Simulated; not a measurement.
Reactions of `CSB(F)Cl`.

Program: an electronic-structure code. Geometries: PBE0-D4/def2-TZVP. ΔE: electronic, gas phase. CBS: MP2 limit from def2 TZ/QZ plus the TZ coupled-cluster correction, frozen cores. This one scheme is used for every species. def2 core potentials past Kr. For Y outer-core shells are correlated without core-valence functions, which leaves a few kJ/mol of doubt a bond. Each species was taken in one conformer, which may not be the lowest.

Problem. Order these by ΔE at CCSD(T)/CBS, lowest first. (Best estimate.)
A. `CSB(F)Cl` + H₂O → `CSB(O)Cl` + H–F
B. `CSB(F)Cl` + NH₃ → `CSB(N)F` + HCl
C. `CSB(F)Cl` + NH₃ → `NB(F)Cl` + CH₃SH
D. `CSB(F)Cl` + H₂ → `CSBCl` + H–F
E. `CSB(F)Cl` + `[OH][Y]([F])[Cl]` → `CSB(O)F` + `[F][Y]([Cl])[Cl]`
F. `CSB(F)Cl` + `O[SiH2]S[SiH3]` → `CO[SiH2]S[SiH3]` + `FB(S)Cl`
G. `CSB(F)Cl` + `O[SiH3]` → `FB(Cl)O[SiH3]` + CH₃SH

Solution. E (-22.2 kcal/mol), G (-14.2 kcal/mol), C (-10.9 kcal/mol), B (-5.1 kcal/mol), A (+0.9 kcal/mol), F (+11.8 kcal/mol), D (+24.2 kcal/mol).

Largest T1 diagnostic: 0.013, for `[OH][Y]([F])[Cl]`.

Wall-clock times of runs on species here: PBE0-D4/def2-TZVP vibrational analysis (16 runs), 0.15 s to 3.7 min each. They ran on 2 to 4 threads of various AMD EPYC, Arm Neoverse and Intel Xeon processors (where recorded). Some shared hosts; development build.
